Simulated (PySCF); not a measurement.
Here is a job for PySCF.
```python
from pyscf import gto, scf, mp

mol = gto.Mole()
mol.atom = '''
    O     0.62375745   -0.28460684    0.32145270
    O    -0.53954200    0.25003518   -0.28746688
    H     1.36664424   -0.20582617   -0.31616238
    H    -0.83825254    0.98283555    0.32573956
    H    -1.20211531   -0.50043606   -0.28146374
'''
mol.basis = 'def2-tzvp'
mol.charge = 1
mol.verbose = 5
mol.build()

mf = scf.RHF(mol)
mf.kernel()

pt = mp.MP2(mf, frozen=2)
pt.kernel()
print('E(MP2) = %.10f' % pt.e_tot)
mf.analyze()
```

Problem. What does this run give for the number of basis functions, SCF-reference HOMO-LUMO gap, nuclear repulsion energy, SCF-reference HOMO energy, total energy?

Solution. 
```
Quantity                            Value
---------------------------  ------------
number of basis functions              80
SCF-reference HOMO-LUMO gap      19.07 eV
nuclear repulsion energy       43.9233 Eh
SCF-reference HOMO energy       -22.70 eV
total energy                 -151.5885 Eh
```
